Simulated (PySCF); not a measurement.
Gas-phase reaction: Br2 + 3 F2 + 2 C ⇌ 2 CF3Br

Method: PySCF energies (xtb for GFN2) plus ideal-gas RRHO corrections (1 bar). † marks an energy on the PBE0/def2-TZVP geometry and frequencies; other levels use their own. MP2 freezes the core. 6-31G* has spherical d functions here. Open shells (unrestricted): C (multiplicity 3, electronic degeneracy 9); the rest are closed-shell singlets. GFN2 has no spin-polarisation term. Spin-orbit splitting is ignored; it lowers the true energy and changes the entropy of C. B3LYP is the form with VWN-RPA correlation. Br: all electrons, no relativistic terms. MP2 isn't extrapolated to the basis-set limit; its ΔH°(298 K) is -2872.5 kJ in def2-SVP and -2872.1 kJ in def2-TZVPP. The harmonic model lacks anharmonicity and excited electronic states, which grow with temperature; levels with a mode under 35 cm⁻¹ are left out.

ΔH° and ΔS° at 298 K: B3LYP/def2-TZVP† -2731 kJ, -572 J/K; GFN2-xTB -2865 kJ, -567 J/K; HF/6-31G* -2533 kJ, -577 J/K; MP2/def2-SVP† -2872 kJ, -572 J/K.

**Question.** With the heat capacities included, give log10 K (1 bar) at 500, 600, 1200, 1400, 2500 K from B3LYP/def2-TZVP†, GFN2-xTB, HF/6-31G*, MP2/def2-SVP†.

**Answer.** 
```tsv
T (K)	B3LYP/def2-TZVP†	GFN2-xTB	HF/6-31G*	MP2/def2-SVP†
500	255.2	269.6	234.3	270.1
600	207.6	219.7	190.1	220.0
1200	88.7	94.9	79.7	94.9
1400	71.8	77.1	64.0	77.1
2500	27.2	30.3	22.6	30.2
```
